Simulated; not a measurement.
Reactions of C2H6FGaS, SMILES `C[CH2][Ga]([F])[SH]`.

Gas-phase electronic energies from the program, PBE0-D4/def2-TZVP geometries. CBS: MP2 limit from def2 TZ/QZ plus the TZ coupled-cluster correction, frozen cores. This one scheme is used for every species. DFT in def2-TZVPP. B3LYP here is the variant with VWN-RPA as its local correlation; programs differ in this. Triplets are unrestricted, without spin–orbit coupling. Elements past krypton have def2 core potentials. For Ga, Ge, Sb, Se outer-core shells are correlated without core-valence functions, which leaves a few kJ/mol of doubt a bond. Scalar relativity is left out up to krypton. One conformer a species, not always the lowest.

```
                                                                            reaction  CCSD(T)/CBS(def2) (kJ/mol)
`C[CH2][Ga]([F])[SH]` + `[OH][SbH][SiH3]` → `C[O][SbH][SiH3]` + `[CH3][Ga]([F])[SH]`                          45
                            `C[CH2][Ga]([F])[SH]` + H–F → `C[CH2][Ga]([F])[F]` + H₂S                           9
                          `C[CH2][Ga]([F])[SH]` + H₂S → `[F][Ga]([SH])[SH]` + ethane                         -92
                    `C[CH2][Ga]([F])[SH]` → `[CH2]` (triplet) + `[CH3][Ga]([F])[SH]`                           ?
                        `C[CH2][Ga]([F])[SH]` + H₂Se → `[F][Ga]([SH])[SeH]` + ethane                        -108
                           `C[CH2][Ga]([F])[SH]` + H₂O → `C[CH2][Ga]([OH])[F]` + H₂S                          38
                            `C[CH2][Ga]([F])[SH]` + `C=N` → `C=NCC` + `[F][GaH][SH]`                          42
           `C[CH2][Ga]([F])[SH]` + `[NH2][GeH]` → `C[CH2][Ge][NH2]` + `[F][GaH][SH]`                           ?
                             `C[CH2][Ga]([F])[SH]` + H₂ → `[CH3][Ga]([F])[SH]` + CH₄                         -79
                       `C[CH2][Ga]([F])[SH]` + `OCS` → `COCS` + `[CH3][Ga]([F])[SH]`                           ?
```

(1) Fill in the missing values. (Best estimate.)

Largest T1 diagnostic: 0.015, for `[NH2][GeH]`.

## Answers

(1) The calculation gave: `C[CH2][Ga]([F])[SH]` → `[CH2]` (triplet) + `[CH3][Ga]([F])[SH]`: +424.5 kJ/mol; `C[CH2][Ga]([F])[SH]` + `[NH2][GeH]` → `C[CH2][Ge][NH2]` + `[F][GaH][SH]`: +8.5 kJ/mol; `C[CH2][Ga]([F])[SH]` + `OCS` → `COCS` + `[CH3][Ga]([F])[SH]`: +18.3 kJ/mol.

Wall-clock times of runs on species here (2 to 11 atoms): PBE0-D4/def2-TZVPP single point (23 runs), 0.05 to 5.5 s each on 2 to 4 threads; CCSD(T)/def2-TZVPP single point (23 runs), 0.1 s to 6.3 min each on 2 to 4 threads, plus one NVIDIA H100 GPU for 2 of the runs; PBE0-D4/def2-TZVP relaxation (23 runs), 0.15 s to 3 min each on 2 to 4 threads, plus one NVIDIA H100 GPU for one of the runs; PBE0-D4/def2-TZVP vibrational analysis (22 runs), 0.15 s to 3.8 min each on 2 to 4 threads, plus one NVIDIA H100 GPU for one of the runs. They ran on various AMD EPYC, Arm Neoverse and Intel Xeon processors (where recorded). Some hosts and some GPUs were shared, so the times are rough. The program was a development build.
